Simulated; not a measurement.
Species: W. Configuration: [Xe] 4f14 5d4 6s2.

All-electron calculation, scalar-relativistic Kohn-Sham, XLYP, spin-polarised, spherical densities, point nucleus; open shells are filled with parallel spins first (spin-orbit coupling, left out, can overturn this in heavy ions). Program: a radial shooting solver on a logarithmic mesh with Libxc functionals.

Energy parts (eV):
| part | energy |
|---|---|
| total | -439313.61 |
| kinetic | 484180.85 |
| electron-nucleus | -1086284.67 |
| Hartree | 171624.39 |
| exchange-correlation | -8834.19 |

Orbitals (lengths in bohr, moments of r in powers of bohr; r(90%) holds 90 % of the orbital's charge):
| orbital | occ. | eigenvalue (eV) | <r> | r(90%) |
|---|---|---|---|---|
| 1s up | 1 | -69509.50 | 0.01834 | 0.0334 |
| 1s down | 1 | -69509.50 | 0.01834 | 0.0334 |
| 2s up | 1 | -11996.76 | 0.07755 | 0.120 |
| 2s down | 1 | -11996.60 | 0.07755 | 0.120 |
| 2p up | 3 | -10490.77 | 0.06943 | 0.113 |
| 2p down | 3 | -10490.64 | 0.06943 | 0.113 |
| 3s up | 1 | -2762.307 | 0.2010 | 0.295 |
| 3s down | 1 | -2762.263 | 0.2010 | 0.295 |
| 3p up | 3 | -2316.454 | 0.2013 | 0.301 |
| 3p down | 3 | -2316.404 | 0.2013 | 0.301 |
| 3d up | 5 | -1803.947 | 0.1824 | 0.283 |
| 3d down | 5 | -1803.843 | 0.1824 | 0.283 |
| 4s up | 1 | -569.2717 | 0.4495 | 0.645 |
| 4s down | 1 | -569.1262 | 0.4495 | 0.645 |
| 4p up | 3 | -423.0455 | 0.4780 | 0.695 |
| 4p down | 3 | -422.9103 | 0.4780 | 0.695 |
| 4d up | 5 | -237.8431 | 0.5115 | 0.767 |
| 4d down | 5 | -237.6828 | 0.5113 | 0.766 |
| 4f up | 7 | -32.7511 | 0.6100 | 1.01 |
| 4f down | 7 | -32.4102 | 0.6060 | 1.00 |
| 5s up | 1 | -79.2216 | 1.070 | 1.54 |
| 5s down | 1 | -77.8096 | 1.064 | 1.53 |
| 5p up | 3 | -43.5455 | 1.254 | 1.84 |
| 5p down | 3 | -41.7150 | 1.247 | 1.83 |
| 5d up | 4 | -5.0176 | 2.042 | 3.27 |
| 5d down | 0 | -3.0955 | 2.189 | 3.63 |
| 6s up | 1 | -5.9948 | 3.126 | 4.66 |
| 6s down | 1 | -4.9028 | 3.318 | 5.00 |

The highest occupied level is 6s down at -4.903 eV. Spin moment in Bohr magnetons: 4. For comparison, the ionisation energy in NIST's Atomic Spectra Database is 7.864 eV (measured). In exact Kohn-Sham theory the highest level is minus the ionisation energy, but local and semilocal functionals leave it too shallow, through self-interaction and a potential that decays too fast; potentials with the right tail come closer. The density falls to 0.001 e/bohr^3 at r = 4.79 bohr.

The calculation behind this needed 0.44 s (wall time) on one thread (processor not recorded).
